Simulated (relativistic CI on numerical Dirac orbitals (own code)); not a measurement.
**Energy levels of Bk XXVI**

These numbers are calculated, not measured: Dirac-Coulomb-Breit CI, separate exchange-only KLI orbitals for each configuration, a model potential for QED, unscaled Slater integrals (own radial code, finite nucleus).

Configurations in the expansion (outside the closed core [Kr] 4d10 4f14): 5s²5p⁶5d⁴, 5s²5p⁶5d³5f, 5s²5p⁵5d⁵, 5s²5p⁶5d³6s, 5s²5p⁶5d³5g, 5s5p⁶5d⁵, 5s²5p⁶5d³6p, 5s²5p⁶5d²5f6s, 5s5p⁶5d⁴5f, 5s²5p⁶5d²6s6p, 5s²5p⁶5d³6d, 5s²5p⁶5d²6s², 5s²5p⁶5d5f6s², 5s²5p⁶5d5g6s², 5s²5p⁶5d6s²6p, 5p⁶5d⁶, 5p⁵5d⁷. Double excitations out of closed p, d and f shells are left out; levels of such configurations are missing from the list, as are those of other unlisted configurations, and high levels can miss mixing partners.

The lowest level is 5s²5p⁶5d⁴ ³P0, with 59 % of that term; Hund's rules for 5s²5p⁶5d⁴ give ⁵D with J = 0, of which the calculation keeps J, while another term leads.

| No. | Configuration | Term | J | E (cm⁻¹) | % | Landé g | jj configuration (%) |
| --- | --- | --- | --- | --- | --- | --- | --- |
| 1 | 5s²5p⁶5d⁴ | ³P | 0 | 0 | 59 |  | 5d3/2^4 (98) |
| 2 | 5s²5p⁶5d⁴ | ⁵D | 1 | 101865 | 60 | 1.498 | 5d3/2^3 5d5/2 (99) |
| 3 | 5s²5p⁶5d⁴ | ³F | 4 | 129654 | 29 | 1.074 | 5d3/2^3 5d5/2 (98) |
| 4 | 5s²5p⁶5d⁴ | ⁵D | 2 | 132171 | 39 | 1.228 | 5d3/2^3 5d5/2 (92) |
| 5 | 5s²5p⁶5d⁴ | ³F | 3 | 139642 | 29 | 1.138 | 5d3/2^3 5d5/2 (94) |
| 6 | 5s²5p⁶5d⁴ | ⁵D | 0 | 222855 | 66 |  | 5d3/2^2 5d5/2^2 (98) |
| 7 | 5s²5p⁶5d⁴ | ⁵D | 2 | 225332 | 49 | 1.257 | 5d3/2^2 5d5/2^2 (93) |
| 8 | 5s²5p⁶5d⁴ | ³H | 4 | 230732 | 40 | 1.153 | 5d3/2^2 5d5/2^2 (98) |
| 9 | 5s²5p⁶5d⁴ | ⁵D | 3 | 233103 | 48 | 1.171 | 5d3/2^2 5d5/2^2 (93) |
| 10 | 5s²5p⁶5d⁴ | ³H | 5 | 243972 | 67 | 1.086 | 5d3/2^2 5d5/2^2 (100) |
| 11 | 5s²5p⁶5d⁴ | ³P | 1 | 250472 | 42 | 1.094 | 5d3/2^2 5d5/2^2 (96) |
| 12 | 5s²5p⁶5d⁴ | ¹I | 6 | 251963 | 52 | 1.078 | 5d3/2^2 5d5/2^2 (99) |
| 13 | 5s²5p⁶5d⁴ | ³F | 3 | 259106 | 45 | 1.081 | 5d3/2^2 5d5/2^2 (97) |
| 14 | 5s²5p⁶5d⁴ | ³G | 4 | 261277 | 55 | 1.035 | 5d3/2^2 5d5/2^2 (98) |
| 15 | 5s²5p⁶5d⁴ | ³F | 2 | 263151 | 32 | 1.086 | 5d3/2^2 5d5/2^2 (97) |
| 16 | 5s²5p⁶5d⁴ | ³F | 2 | 289569 | 50 | 0.989 | 5d3/2^2 5d5/2^2 (96) |
| 17 | 5s²5p⁶5d⁴ | ³F | 4 | 299213 | 65 | 1.197 | 5d3/2^2 5d5/2^2 (95) |
| 18 | 5s²5p⁶5d⁴ | ¹D | 2 | 323260 | 39 | 1.139 | 5d3/2^2 5d5/2^2 (93) |
| 19 | 5s²5p⁶5d⁴ | ³P | 0 | 352925 | 60 |  | 5d3/2^2 5d5/2^2 (77) |
| 20 | 5s²5p⁶5d⁴ | ⁵D | 4 | 353624 | 35 | 1.160 | 5d3/2 5d5/2^3 (94) |
| 21 | 5s²5p⁶5d⁴ | ³F | 3 | 355178 | 43 | 1.194 | 5d3/2 5d5/2^3 (97) |
| 22 | 5s²5p⁶5d⁴ | ³D | 1 | 365165 | 52 | 0.979 | 5d3/2 5d5/2^3 (97) |
| 23 | 5s²5p⁶5d⁴ | ³G | 5 | 369354 | 67 | 1.143 | 5d3/2 5d5/2^3 (100) |
| 24 | 5s²5p⁶5d⁴ | ³H | 6 | 372336 | 52 | 1.085 | 5d3/2 5d5/2^3 (99) |
| 25 | 5s²5p⁶5d⁴ | ³F | 2 | 384775 | 47 | 1.065 | 5d3/2 5d5/2^3 (94) |
| 26 | 5s²5p⁶5d⁴ | ³D | 3 | 389428 | 36 | 1.091 | 5d3/2 5d5/2^3 (98) |
| 27 | 5s²5p⁶5d⁴ | ¹S | 0 | 406165 | 77 |  | 5d3/2 5d5/2^3 (72) |
| 28 | 5s²5p⁶5d⁴ | ³P | 1 | 417918 | 90 | 1.421 | 5d3/2 5d5/2^3 (98) |
| 29 | 5s²5p⁶5d⁴ | ³F | 3 | 418781 | 65 | 1.062 | 5d3/2 5d5/2^3 (100) |
| 30 | 5s²5p⁶5d⁴ | ¹G | 4 | 422535 | 67 | 1.051 | 5d3/2 5d5/2^3 (97) |
| 31 | 5s²5p⁶5d⁴ | ¹D | 2 | 428835 | 62 | 1.121 | 5d3/2 5d5/2^3 (87) |
| 32 | 5s²5p⁶5d⁴ | ³F | 4 | 495555 | 47 | 1.166 | 5d5/2^4 (97) |
| 33 | 5s²5p⁶5d⁴ | ¹D | 2 | 516065 | 36 | 1.097 | 5d5/2^4 (93) |
| 34 | 5s²5p⁶5d⁴ | ³P | 0 | 569257 | 50 |  | 5d5/2^4 (91) |
| 35 | 5p⁵5d⁵(4P) | ⁵D° | 4 | 1023165 | 34 | 1.397 | 5p3/2^3 5d5/2 (86) |
| 36 | 5p⁵5d⁵(4P) | ³P° | 2 | 1041718 | 24 | 1.297 | 5p3/2^3 5d5/2 (93) |
| 37 | 5p⁵5d⁵(2D) | ³D° | 3 | 1065198 | 28 | 1.358 | 5p3/2^3 5d5/2 (88) |
| 38 | 5p⁵5d⁵(2F) | ³D° | 1 | 1095966 | 32 | 0.757 | 5p3/2^3 5d5/2 (69) |
| 39 | 5p⁵5d⁵(6S) | ⁷P° | 4 | 1116939 | 41 | 1.384 | 5p3/2^3 5d3/2^3 5d5/2^2 (78) |
| 40 | 5s²5p⁵5d⁵ | ⁵P° | 3 | 1135986 | 21 | 1.344 | 5p3/2^3 5d3/2^3 5d5/2^2 (90) |
| 41 | 5p⁵5d⁵(4D) | ⁵F° | 5 | 1139958 | 36 | 1.273 | 5p3/2^3 5d3/2^3 5d5/2^2 (94) |
| 42 | 5p⁵5d⁵(4D) | ⁵P° | 2 | 1143042 | 20 | 1.185 | 5p3/2^3 5d3/2^3 5d5/2^2 (92) |
| 43 | 5p⁵5d⁵(4G) | ⁵G° | 6 | 1144080 | 39 | 1.211 | 5p3/2^3 5d3/2^3 5d5/2^2 (93) |
| 44 | 5p⁵5d⁵(4D) | ⁵P° | 1 | 1146627 | 42 | 1.711 | 5p3/2^3 5d3/2^3 5d5/2^2 (92) |
| 45 | 5p⁵5d⁵(4D) | ⁵D° | 3 | 1149319 | 30 | 1.293 | 5p3/2^3 5d3/2^3 5d5/2^2 (90) |

Energies count from the lowest computed level; ° marks odd parity. Percentages are summed over parent terms; the parents shown are those of the largest component, closed shells are left out there. Filled j subshells are mostly left out of the jj labels.

The mean weight of the leading LS term, summed over parents, in these 45 levels is 47 %, and that of the leading jj configuration (from the same eigenvectors) 93 %, so jj coupling describes them better and the LS labels are nominal.

At this charge energies of transitions that change n are usually good to better than 1 %, and those within a shell (Δn = 0) to a few per cent. Terms inside the open d or f shell come out 10 to 20 % too wide with unscaled integrals.

LS names give the leading component of a level, which can be under half, so a name can repeat, a term be missing and a line seem to break the LS rules.

Time and hardware: the run behind this took 3.2 s of wall time on one thread of AMD EPYC 7R43 (Zen 3). The host was shared with other jobs.
